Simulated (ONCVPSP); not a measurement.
**PBE ONCV dataset for Al, non-relativistic all-electron reference.**

ONCVPSP 4.0.1 was run on this input:

```
# ATOM AND REFERENCE CONFIGURATION
# atsym  z   nc   nv     iexc    psfile
  Al 13.00    3    2        4      upf
#
#   n    l    f
    1    0    2.00
    2    0    2.00
    2    1    6.00
    3    0    2.00
    3    1    1.00
#
# PSEUDOPOTENTIAL AND OPTIMIZATION
# lmax
    2
#
#   l,   rc,      ep,       ncon, nbas, qcut
    0    1.60    0.00    4    7    3.80
    1    2.75    0.00    4    9    2.70
    2    2.80    0.46    5    9    3.30
#
# LOCAL POTENTIAL
# lloc, lpopt,  rc(5),   dvloc0
    4    4    1.55    0.00
#
# VANDERBILT-KLEINMAN-BYLANDER PROJECTORs
# l, nproj, debl
    0    2    3.20
    1    2    1.10
    2    1    1.30
#
# MODEL CORE CHARGE
# icmod, fcfact, rcfact
    2    0.65    1.05
#
# LOG DERIVATIVE ANALYSIS
# epsh1, epsh2, depsh
   -2.00    5.00    0.02
#
# OUTPUT GRID
# rlmax, drl
    6.00    0.01
#
# TEST CONFIGURATIONS
# ncnf
    4
# nvcnf
#   n    l    f
    2
    3    0    2.00
    3    1    0.00
#
    2
    3    0    1.00
    3    1    0.00
#
    2
    3    0    2.00
    3    1    0.50
#
    2
    3    0    1.00
    3    1    1.00
#
```

Command:

```bash
oncvpspnr.x < Al.dat > Al.out
```

The program printed (shortened: citation, most of the input echo, consistency checks and plot data are left out):

```
ONCVPSP  (Optimized Norm-Conservinng Vanderbilt PSeudopotential)
scalar-relativistic version 4.0.1

#   n    l    f        energy (Ha)
    1    0    2.00    -5.5406184E+01
    2    0    2.00    -3.9585119E+00
    2    1    6.00    -2.5608054E+00
    3    0    2.00    -2.8408342E-01
    3    1    1.00    -9.9954837E-02

Reference configufation results
  iterations    25
  all-electron total energy (Ha)   -2.42224788D+02

Begin loop to  construct optimized pseudo wave functions
and semi-local pseudopoentials for all angular momenta

   Wellstate for l =  0  n =  5
     eigenvalue =   2.9159
     asymptotic potential =   3.4159
     half-point radius =  3.2983

Calculating optimized projector #   1

 for l=   0

    Fraction of norm inside rc  0.154092
    Optimizing pswf for qcut=   3.80 a_B^-1,  ecut=   7.20 Ha
    Residual kinetic energy error=  4.43D-04 Ha

    Energy error per electron        Cutoff
         Ha          eV             Ha
         0.01000     0.27211        3.29
         0.00100     0.02721        5.61
         0.00010     0.00272       39.32
         0.00001     0.00027       49.94

Calculating optimized projector #   2

 for l=   0

    Fraction of norm inside rc  0.114933
    Optimizing pswf for qcut=   3.80 a_B^-1,  ecut=   7.20 Ha
    Residual kinetic energy error=  4.49D-02 Ha

    Energy error per electron        Cutoff
         Ha          eV             Ha
         0.01000     0.27211       32.69
         0.00100     0.02721       64.68
         0.00010     0.00272       75.91
         0.00001     0.00027      114.88

   Wellstate for l =  1  n =  5
     eigenvalue =   1.0000
     asymptotic potential =   1.5000
     half-point radius =  6.1022

Calculating optimized projector #   1

 for l=   1

    Fraction of norm inside rc  0.376016
    Optimizing pswf for qcut=   2.70 a_B^-1,  ecut=   3.65 Ha
    Residual kinetic energy error=  1.06D-05 Ha

    Energy error per electron        Cutoff
         Ha          eV             Ha
         0.01000     0.27211        1.26
         0.00100     0.02721        2.05
         0.00010     0.00272        2.68
         0.00001     0.00027        4.47

Calculating optimized projector #   2

 for l=   1

    Fraction of norm inside rc  0.162276
    Optimizing pswf for qcut=   2.70 a_B^-1,  ecut=   3.65 Ha
    Residual kinetic energy error=  6.39D-05 Ha

    Energy error per electron        Cutoff
         Ha          eV             Ha
         0.01000     0.27211        2.28
         0.00100     0.02721        2.76
         0.00010     0.00272        3.89
         0.00001     0.00027       13.76

   Wellstate for l =  2  n =  4
     eigenvalue =   0.4600
     asymptotic potential =   0.9600
     half-point radius =  7.3813

Calculating optimized projector #   1

 for l=   2

    Fraction of norm inside rc  0.288423
    Optimizing pswf for qcut=   3.30 a_B^-1,  ecut=   5.43 Ha
    Residual kinetic energy error=  1.60D-03 Ha

    Energy error per electron        Cutoff
         Ha          eV             Ha
         0.01000     0.27211        3.65
         0.00100     0.02721        6.01
         0.00010     0.00272       30.36
         0.00001     0.00027       37.13

Construct Vanderbilt / Kleinmman-Bylander projectors

B matrix Hermiticity error, ll=   0
   1   2   -4.8479E-08

  Orthonormal projector coefficients  1.1852E+01  1.9162E+00

B matrix Hermiticity error, ll=   1
   1   2   -8.4824E-09

  Orthonormal projector coefficients  1.7262E+00  1.9387E-01

Model core correction analysis
  based on d2Exc/dn_idn_j

d2excae - all-electron derivatives

   -3.673243D-02   -2.769269D-02
   -2.769077D-02   -2.846912D-02

d2excps - pseudofunction derivatives with no core correction

   -3.987021D-02   -2.879568D-02
   -2.879752D-02   -2.870130D-02

rms 2nd derivative error    1.756487E-03

amplitude prefactor, scale prefactor
   23.0445    1.0572

d2excps - pseudofunction derivatives with core correction

   -3.876087D-02   -2.855571D-02
   -2.855429D-02   -2.876055D-02

rms 2nd derivative error    1.192680E-03

Pseudoatom total energy   -1.955525

Diagnostic tests using Vanderbilt-Kleinman-Bylander pseudopotentials
  1 or more projectors used as specified by nproj input data

   l    rcore       rmatch      e in        delta e   norm test  slope test

   0   1.6004289   1.6490213  -0.2840834  -0.0000000   1.0000000   1.0000000
   0   1.6004289   1.6490213   2.9159166  -0.0000005   1.0000004   1.0000004

   1   2.7583706   2.8421207  -0.0999548   0.0000000   1.0000000   1.0000002
   1   2.7583706   2.8421207   1.0000452   0.0000000   1.0000000   1.0000000

   2   2.8083198   2.8935865   0.4600000   0.0000000   1.0000000   1.0000000

 Testing for bound ghosts
   n   l    E NL Schr. Eq   E Basis Diag.   E Cutoff

   1   0       -0.284083       -0.253654     72.40

   2   1       -0.099955       -0.096005     51.74

 Testing for highly-localized positive-energy ghosts
       l    <radius>/rc     E Basis Diag.   E Cutoff

       0        0.658631        4.832419     72.40  WARNING - GHOST(+)

Test configuration 0

   n   l     f        eae           eps        diff
   1   0  2.0000  -55.40618431
   2   0  2.0000   -3.95851194
   2   1  6.0000   -2.56080543
   3   0  2.0000   -0.28408342   -0.28408343   -8.80D-09
   3   1  1.0000   -0.09995484   -0.09995483    2.58D-09

    Total energies and differences
      AE_ref= -2.42224788D+02  AE_tst= -2.42224788D+02  dif=  0.00D+00
      PS_ref= -1.95552547D+00  PS_tst= -1.95552547D+00  dif=  6.66D-16
      PSP excitation error= -6.66D-16

Test configuration 1

   n   l     f        eae           eps        diff
   1   0  2.0000  -55.71823375
   2   0  2.0000   -4.26497396
   2   1  6.0000   -2.86769898
   3   0  2.0000   -0.54333148   -0.54319306    1.38D-04

    Total energies and differences
      AE_ref= -2.42224788D+02  AE_tst= -2.42012701D+02  dif=  2.12D-01
      PS_ref= -1.95552547D+00  PS_tst= -1.74342587D+00  dif=  2.12D-01
      PSP excitation error= -1.28D-05

Test configuration 2

   n   l     f        eae           eps        diff
   1   0  2.0000  -56.18263523
   2   0  2.0000   -4.71488669
   2   1  6.0000   -3.31782211
   3   0  1.0000   -0.87114036   -0.86910683    2.03D-03

    Total energies and differences
      AE_ref= -2.42224788D+02  AE_tst= -2.41307412D+02  dif=  9.17D-01
      PS_ref= -1.95552547D+00  PS_tst= -1.03906196D+00  dif=  9.16D-01
      PSP excitation error=  9.13D-04

Test configuration 3

   n   l     f        eae           eps        diff
   1   0  2.0000  -55.54921537
   2   0  2.0000   -4.09962919
   2   1  6.0000   -2.70208993
   3   0  2.0000   -0.40683224   -0.40680358    2.87D-05
   3   1  0.5000   -0.20987241   -0.20989080   -1.84D-05

    Total energies and differences
      AE_ref= -2.42224788D+02  AE_tst= -2.42147978D+02  dif=  7.68D-02
      PS_ref= -1.95552547D+00  PS_tst= -1.87871044D+00  dif=  7.68D-02
      PSP excitation error= -4.73D-06

Test configuration 4

   n   l     f        eae           eps        diff
   1   0  2.0000  -55.78290525
   2   0  2.0000   -4.32810391
   2   1  6.0000   -2.93033160
   3   0  1.0000   -0.57238058   -0.57151693    8.64D-04
   3   1  1.0000   -0.35842876   -0.35812136    3.07D-04

    Total energies and differences
      AE_ref= -2.42224788D+02  AE_tst= -2.41800591D+02  dif=  4.24D-01
      PS_ref= -1.95552547D+00  PS_tst= -1.53165448D+00  dif=  4.24D-01
      PSP excitation error=  3.26D-04
```

oncvpspnr.x prints “scalar-relativistic version” in its banner although the run is non-relativistic.

The run took about 2.2 s on one core of a shared server CPU.
